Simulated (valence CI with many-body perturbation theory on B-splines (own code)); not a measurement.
E1 transitions of Rg²⁸⁺

Computed by relativistic CI+MBPT: five valence electrons over a frozen Dirac-Fock core [Xe] 4f14 5d10, a basis of 7 s, 7 p, 7 d, 7 f, 4 g, 2 h functions for each j, with the one-electron correlation potential Σ1 (screened to all orders), the two-electron term Σ2, the three-electron term Σ3, Breit, model QED; selected single and double excitations, second order for the rest (own B-spline code, finite nucleus).

The last digits are not significant, and no measured levels were compared; by estimate large intervals hold to a few tenths of a per cent, small ones and those within an open d or f shell to about a per cent. Core correlation moves these levels by up to 21000 cm⁻¹, and in measured spectra 5 to 20 % of such shifts remained as error; rates that hang on mixing are uncertain with them. Among the levels kept, up to 480 cm⁻¹ of a level comes from second order outside the variational space, and about a tenth of that is noise between levels of different J, which matters for small intervals. The start configuration was taken from a lighter ion of the sequence.

Lines 1 to 50 of 149 in falling wavelength, among levels below 110730 cm⁻¹, chosen from the strongest by gf and those to the six lowest levels. Wavelengths and rates use the calculated energies. Electric multipoles are in the length gauge, E1 and E2 with the static RPA response of the core. Weak lines are less certain than strong ones. Lines between different terms over intervals too small for the method are left out, as are lines whose strength nearly cancels. The highest levels of a list are the least certain.

Levels are named by their leading jj configuration (3d3/2^4 stands for four electrons in 3d with j = 3/2), which in mixed levels can hold well under half, so a name can repeat and another be missing. Letters in brackets count levels of one name in rising energy.

```csv
λ vac (Å),Upper,Lower,A (s⁻¹),S (a.u.)
23800,(5f5/2^4 5f7/2) J=13/2,(5f5/2^3 5f7/2 6s) J=11/2 [b],2.31e+00,2.15e-04
22880,(5f5/2^3 5f7/2 6s) J=11/2 [c],(5f5/2^2 5f7/2 6s^2) J=11/2,1.63e+00,1.15e-04
19750,(5f5/2^2 5f7/2 6s^2) J=9/2,(5f5/2^3 5f7/2 6s) J=9/2 [c],1.80e+00,6.84e-05
18980,(5f5/2^3 5f7/2 6s) J=15/2 [b],(5f5/2^4 5f7/2) J=13/2,3.11e+00,1.68e-04
18610,(5f5/2^4 5f7/2) J=11/2 [b],(5f5/2^3 5f7/2 6s) J=9/2 [d],4.85e+00,1.85e-04
16810,(5f5/2^3 5f7/2 6s) J=9/2 [c],(5f5/2^4 5f7/2) J=9/2 [b],1.86e+01,4.37e-04
14170,(5f5/2^4 5f7/2) J=13/2,(5f5/2^3 5f7/2 6s) J=15/2 [a],6.73e+00,1.32e-04
13980,(5f5/2^3 5f7/2 6s) J=5/2 [a],(5f5/2^4 5f7/2) J=3/2 [a],4.58e+00,3.70e-05
13720,(5f5/2^4 5f7/2) J=11/2 [b],(5f5/2^3 5f7/2 6s) J=9/2 [c],6.37e+01,9.75e-04
12720,(5f5/2^3 5f7/2 6s) J=9/2 [d],(5f5/2^4 5f7/2) J=9/2 [b],2.48e+01,2.52e-04
12660,(5f5/2^4 5f7/2) J=5/2 [b],(5f5/2^3 5f7/2 6s) J=5/2 [c],3.62e+00,2.17e-05
12520,(5f5/2^3 5f7/2 6s) J=5/2 [d],(5f5/2^4 5f7/2) J=7/2 [b],1.34e+01,7.81e-05
12000,(5f5/2^4 5f7/2) J=7/2 [b],(5f5/2^3 5f7/2 6s) J=7/2 [b],2.57e+01,1.75e-04
11350,(5f5/2^5) J=5/2,(5f5/2^4 6s) J=7/2,6.40e+00,2.77e-05
11320,(5f5/2^3 5f7/2 6s) J=3/2 [d],(5f5/2^4 5f7/2) J=5/2 [b],4.72e+01,1.35e-04
10560,(5f5/2^4 5f7/2) J=11/2 [a],(5f5/2^3 5f7/2 6s) J=13/2 [a],2.18e+01,1.52e-04
10480,(5f5/2^4 5f7/2) J=7/2 [b],(5f5/2^3 5f7/2 6s) J=9/2 [b],8.82e+00,4.00e-05
10310,(5f5/2^4 5f7/2) J=9/2 [a],(5f5/2^3 5f7/2 6s) J=7/2 [a],3.56e+01,1.92e-04
10260,(5f5/2^4 5f7/2) J=3/2 [b],(5f5/2^3 5f7/2 6s) J=3/2 [c],7.07e+01,1.51e-04
10030,(5f5/2^3 5f7/2 6s) J=7/2 [a],(5f5/2^4 5f7/2) J=7/2 [a],1.24e+01,4.93e-05
10010,(5f5/2^3 5f7/2 6s) J=9/2 [c],(5f5/2^2 5f7/2 6s^2) J=11/2,3.36e+01,1.67e-04
9836,(5f5/2^3 5f7/2 6s) J=13/2 [b],(5f5/2^4 5f7/2) J=15/2,4.40e+01,2.90e-04
9576,(5f5/2^2 5f7/2 6s^2) J=11/2,(5f5/2^3 5f7/2 6s) J=11/2 [b],2.07e+01,1.07e-04
9362,(5f5/2^2 5f7/2 6s^2) J=9/2,(5f5/2^3 5f7/2 6s) J=11/2 [c],1.12e+02,4.55e-04
9129,(5f5/2^3 5f7/2 6s) J=3/2 [a],(5f5/2^3 6s^2) J=3/2,2.10e+01,3.15e-05
8596,(5f5/2^3 5f7/2 6s) J=7/2 [c],(5f5/2^3 6s^2) J=5/2,1.47e+01,3.70e-05
8438,(5f5/2^4 5f7/2) J=5/2 [b],(5f5/2^3 5f7/2 6s) J=3/2 [b],4.43e+01,7.87e-05
8403,(5f5/2^3 5f7/2 6s) J=9/2 [d],(5f5/2^2 5f7/2 6s^2) J=11/2,8.29e+00,2.43e-05
8136,(5f5/2^3 5f7/2 6s) J=3/2 [b],(5f5/2^3 6s^2) J=5/2,1.16e+02,1.23e-04
8031,(5f5/2^3 5f7/2 6s) J=15/2 [b],(5f5/2^4 5f7/2) J=15/2,4.10e+00,1.68e-05
7995,(5f5/2^4 5f7/2) J=5/2 [b],(5f5/2^3 5f7/2 6s) J=7/2 [c],9.01e+00,1.36e-05
7749,(5f5/2^4 5f7/2) J=11/2 [b],(5f5/2^3 5f7/2 6s) J=11/2 [c],3.72e+02,1.03e-03
7421,(5f5/2^4 5f7/2) J=3/2 [b],(5f5/2^3 5f7/2 6s) J=5/2 [d],2.59e+02,2.09e-04
7381,(5f5/2^4 5f7/2) J=13/2,(5f5/2^3 5f7/2 6s) J=13/2 [a],1.56e+01,4.33e-05
7178,(5f5/2^3 5f7/2 6s) J=5/2 [a],(5f5/2^3 6s^2) J=3/2,4.05e+01,4.43e-05
6933,(5f5/2^2 5f7/2 6s^2) J=11/2,(5f5/2^3 5f7/2 6s) J=9/2 [b],1.24e+01,2.45e-05
6726,(5f5/2^3 5f7/2 6s) J=9/2 [c],(5f5/2^4 5f7/2) J=7/2 [b],2.58e+01,3.88e-05
6299,(5f5/2^3 5f7/2 6s) J=5/2 [a],(5f5/2^4 5f7/2) J=7/2 [a],2.26e+02,1.67e-04
6263,(5f5/2^4 6s) J=3/2,(5f5/2^5) J=5/2,7.25e+02,3.51e-04
6158,(5f5/2^3 5f7/2 6s) J=5/2 [c],(5f5/2^3 6s^2) J=5/2,1.89e+02,1.31e-04
5959,(5f5/2^3 5f7/2 6s) J=9/2 [d],(5f5/2^4 5f7/2) J=7/2 [b],1.30e+02,1.36e-04
5410,(5f5/2^3 5f7/2 6s) J=3/2 [b],(5f5/2^4 5f7/2) J=1/2,5.48e+02,1.71e-04
5406,(5f5/2^3 5f7/2 6s) J=5/2 [b],(5f5/2^4 5f7/2) J=5/2 [a],1.14e+02,5.34e-05
5331,(5f5/2^4 5f7/2) J=9/2 [a],(5f5/2^3 5f7/2 6s) J=9/2 [a],7.29e+01,5.45e-05
5239,(5f5/2^3 6s^2) J=9/2,(5f5/2^4 6s) J=9/2,8.85e+01,6.28e-05
5172,(5f5/2^3 5f7/2 6s) J=11/2 [c],(5f5/2^4 5f7/2) J=9/2 [a],4.56e+02,3.73e-04
5053,(5f5/2^2 5f7/2 6s^2) J=11/2,(5f5/2^3 5f7/2 6s) J=13/2 [a],5.96e+01,4.55e-05
4947,(5f5/2^3 5f7/2 6s) J=9/2 [b],(5f5/2^4 5f7/2) J=7/2 [a],6.97e+01,4.17e-05
4924,(5f5/2^3 5f7/2 6s) J=9/2 [c],(5f5/2^4 5f7/2) J=11/2 [a],2.77e+01,1.64e-05
4844,(5f5/2^4 6s) J=5/2,(5f5/2^5) J=5/2,8.18e+02,2.75e-04
```

Time and hardware: the run behind this took 27 min on one thread of Arm Neoverse V1. The host was shared with other jobs, which can slow a run.
